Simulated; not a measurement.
Results of a calculation; reference values are marked as such.
U XLIX, configuration [Ar] 3d10 4s2 4p4 4d8 5d2 (not the ground configuration).

Code: a radial shooting solver on a logarithmic mesh with Libxc functionals. Model: scalar-relativistic Kohn-Sham, LDA (Slater exchange, Perdew-Zunger correlation), spin-polarised, spherical densities, point nucleus; open shells are filled with parallel spins first (spin-orbit coupling, left out, can overturn this in heavy ions).

Energy parts (hartree):
part                       energy
total                 -26290.2652
kinetic                31230.6324
electron-nucleus      -62715.6960
Hartree                 5552.9217
exchange-correlation    -358.1233

Orbitals (lengths in bohr, moments of r in powers of bohr; <r^-3> diverges for s and p1/2):
\begin{tabular}{lrrr}
orbital & occ. & eigenvalue (hartree) & <r^-3> \\ \hline
1s up & 1 & -4352.063 & - \\
1s down & 1 & -4351.949 & - \\
2s up & 1 & -884.9718 & - \\
2s down & 1 & -884.7613 & - \\
2p up & 3 & -749.9043 & 47540 \\
2p down & 3 & -749.6892 & 47550 \\
3s up & 1 & -287.0090 & - \\
3s down & 1 & -286.8260 & - \\
3p up & 3 & -249.3231 & 11790 \\
3p down & 3 & -249.1257 & 11800 \\
3d up & 5 & -217.3547 & 1310 \\
3d down & 5 & -217.1367 & 1311 \\
4s up & 1 & -127.7802 & - \\
4s down & 1 & -127.2582 & - \\
4p up & 3 & -114.1779 & 3844 \\
4p down & 1 & -113.6568 & 3841 \\
4d up & 5 & -101.5713 & 418.5 \\
4d down & 3 & -101.0517 & 418.8 \\
4f up & 0 & -90.10361 & 104.2 \\
4f down & 0 & -89.64731 & 104.8 \\
5s up & 0 & -71.27857 & - \\
5s down & 0 & -70.75289 & - \\
5p up & 0 & -65.27006 & 1624 \\
5p down & 0 & -64.73860 & 1627 \\
5d up & 2 & -59.45070 & 179.2 \\
5d down & 0 & -58.92752 & 179.6 \\
6d up & 0 & -39.20010 & 95.92 \\
6d down & 0 & -38.92320 & 94.44 \\
\end{tabular}

The highest occupied level is 5d up at -1617.7 eV. The configuration is held as typed, so some empty levels lie below it. Spin moment in Bohr magnetons: 6. The density falls to 0.001 e/bohr^3 at r = 1.20 bohr. Summed over all electrons, <r^2> = 2.701 bohr^2, which gives a Langevin (diamagnetic) susceptibility term of -2.14 x 10^-6 cm^3/mol.

Run time: the run behind this took 0.18 s of wall time on one thread (processor not recorded).
